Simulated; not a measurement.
The cerium ion Ce+, 57 electrons, occupied as [Kr] 4d10 4f1 5s2 5p5 5d2 6p1 (not the ground configuration). Calculated with a radial shooting solver on a logarithmic mesh with Libxc functionals: Dirac Kohn-Sham, Wu-Cohen GGA, spin-unpolarised, spherical densities, finite nucleus; open shells are shared between the two j in proportion to 2j + 1; Fermi nuclear charge, rms radius 4.8771 fm.

Normalised radial functions P(r) = r R(r) (large component), r in bohr:

| r | 5p3/2 | 4f5/2 | 5d3/2 |
|---|---|---|---|
| 0.002188 | 0.0021 | 0.0000 | 0.0000 |
| 0.00299 | 0.0037 | 0.0000 | 0.0000 |
| 0.004084 | 0.0067 | 0.0000 | 0.0001 |
| 0.00558 | 0.0118 | 0.0000 | 0.0002 |
| 0.007623 | 0.0204 | 0.0000 | 0.0005 |
| 0.01041 | 0.0345 | 0.0000 | 0.0011 |
| 0.01411 | 0.0560 | 0.0001 | 0.0025 |
| 0.01928 | 0.0881 | 0.0002 | 0.0055 |
| 0.02634 | 0.1305 | 0.0005 | 0.0118 |
| 0.03599 | 0.1768 | 0.0016 | 0.0243 |
| 0.04916 | 0.2084 | 0.0047 | 0.0475 |
| 0.06717 | 0.1923 | 0.0129 | 0.0857 |
| 0.09103 | 0.0963 | 0.0325 | 0.1367 |
| 0.1244 | -0.0856 | 0.0775 | 0.1886 |
| 0.1699 | -0.2671 | 0.1674 | 0.2027 |
| 0.2321 | -0.2799 | 0.3217 | 0.1292 |
| 0.3171 | -0.0176 | 0.5400 | -0.0475 |
| 0.4332 | 0.3538 | 0.7766 | -0.2490 |
| 0.5871 | 0.4383 | 0.9392 | -0.3144 |
| 0.8021 | 0.0334 | 0.9533 | -0.1351 |
| 1.096 | -0.5715 | 0.8122 | 0.2255 |
| 1.497 | -0.8791 | 0.5853 | 0.5621 |
| 2.045 | -0.7225 | 0.3507 | 0.6910 |
| 2.772 | -0.3728 | 0.1727 | 0.5876 |
| 3.786 | -0.1149 | 0.0646 | 0.3650 |
| 5.173 | -0.0196 | 0.0174 | 0.1618 |
| 7.067 | -0.0015 | 0.0028 | 0.0439 |
| 9.655 | 0.0000 | 0.0002 | 0.0065 |
| 13.19 | 0.0000 | 0.0000 | 0.0004 |

5p3/2: eigenvalue -30.929 eV, 3 radial nodes at r = 0.109, 0.322, 0.816 bohr, <r> = 1.76 bohr, 90 % of the charge inside 2.55 bohr. 4f5/2: eigenvalue -14.944 eV, 0 radial nodes, <r> = 1.06 bohr, 90 % of the charge inside 1.81 bohr. 5d3/2: eigenvalue -10.539 eV, 2 radial nodes at r = 0.295, 0.911 bohr, <r> = 2.53 bohr, 90 % of the charge inside 3.89 bohr.

Timing: the calculation behind this took 0.24 s of wall time on one thread (processor not recorded).
